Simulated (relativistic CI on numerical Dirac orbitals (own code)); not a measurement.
**Line list: Forbidden lines, Ra LX**

Method of calculation: Dirac-Coulomb-Breit CI, separate exchange-only KLI orbitals for each configuration, model QED (radiative potential, 1s self-energy scaled to tabulated hydrogen-like ionisation energies), unscaled Slater integrals (own radial code, finite nucleus).

Configuration list (outside the closed core [Ar]): 3d¹⁰4s, 3d¹⁰4p, 3d¹⁰4d, 3d¹⁰4f, 3d¹⁰5s, 3d¹⁰5p, 3d¹⁰5d, 3d¹⁰5f, 3d¹⁰5g, 3d⁹4p², 3d¹⁰6s, 3d⁹4s², 3d⁸4s4p², 3d¹⁰6p, 3d⁹4p4d, 3d¹⁰6d. Levels of other configurations are missing.

```csv
λ vac (nm),Lower,Upper,Type,A (s⁻¹),gf,Branching (%)
0.38581,3d¹⁰4p ²P°3/2 [3],3d⁹4p4d ²P°1/2 [145],E2,2.25e+10,1.00e-04,n/a
0.38761,3d¹⁰4p ²P°1/2 [2],3d⁹4p4d ⁴F°5/2 [77],E2,1.76e+10,2.38e-04,n/a
0.40460,3d¹⁰4p ²P°3/2 [3],3d⁹4p4d ²P°3/2 [117],E2,7.04e+10,6.92e-04,n/a
0.40570,3d¹⁰4p ²P°3/2 [3],3d⁹4p4d ²P°1/2 [113],E2,6.34e+10,3.13e-04,n/a
0.40650,3d¹⁰4p ²P°1/2 [2],3d⁹4p4d ²F°5/2 [57],E2,9.03e+10,1.34e-03,n/a
0.40669,3d¹⁰4p ²P°1/2 [2],3d⁹4p4d ²P°3/2 [55],E2,9.42e+10,9.34e-04,n/a
0.40693,3d¹⁰4p ²P°3/2 [3],3d⁹4p4d ²P°1/2 [110],E2,3.54e+10,1.76e-04,n/a
0.40721,3d¹⁰4p ²P°3/2 [3],3d⁹4p4d ²D°5/2 [108],E2,5.94e+10,8.86e-04,n/a
0.41605,3d¹⁰4p ²P°1/2 [2],3d⁹4p4d ⁴F°5/2 [44],E2,1.36e+10,2.11e-04,n/a
0.41666,3d¹⁰4p ²P°1/2 [2],3d⁹4p4d ⁴D°3/2 [42],E2,8.51e+09,8.86e-05,n/a
0.44318,3d¹⁰4p ²P°3/2 [3],3d⁹4p² ²F7/2 [60],M2,7.35e+07,1.73e-06,n/a
0.44359,3d¹⁰4p ²P°1/2 [2],3d⁹4p² ²F5/2 [28],M2,5.34e+07,9.45e-07,n/a
0.46271,3d¹⁰4s ²S1/2 [1],3d⁹4p² ²D5/2 [24],E2,1.42e+08,2.74e-06,n/a
0.48390,3d¹⁰4s ²S1/2 [1],3d⁹4s² ²D3/2 [21],E2,1.95e+10,2.74e-04,21.4
0.51451,3d¹⁰4s ²S1/2 [1],3d⁹4s² ²D5/2 [17],E2,1.88e+10,4.47e-04,93.8
4.7419,3d⁹4p² ⁴D7/2 [26],3d⁹4p² ⁴F9/2 [59],M1,5.73e+07,1.93e-04,n/a
4.8605,3d⁹4p² ²G9/2 [29],3d⁹4p² ⁴F9/2 [59],M1,6.13e+07,2.17e-04,n/a
4.9554,3d⁹4p² ²D5/2 [24],3d⁹4p² ²F5/2 [28],M1,8.69e+07,1.92e-04,n/a
5.0513,3d⁹4p² ²D5/2 [24],3d⁹4p² ⁴D7/2 [26],M1,8.61e+07,2.63e-04,n/a
5.1888,3d⁹4p4d ²H°11/2 [52],3d⁹4p4d ⁴H°13/2 [101],M1,7.25e+07,4.10e-04,n/a
```

Terms are leading LS components. Brackets give the number of a level in order of energy, since labels repeat. The list gives strong lines, with weight on those to low levels, among the lowest 147 of 358 levels, so that lines to higher ones, which can be the strongest, are missing. Levels whose partners in the same complex of configurations lie outside the list can be far off, and so can their lines. Rates are taken at the computed energies, electric ones in the length gauge.

At this charge energies of transitions that change n are usually good to better than 1 %, and those within a shell (Δn = 0) to a few per cent.

LS names give the leading component of a level, which can be under half, so a name can repeat, a term be missing and a line seem to break the LS rules.

The calculation behind this needed 0.88 s of wall time on one thread (processor not recorded).
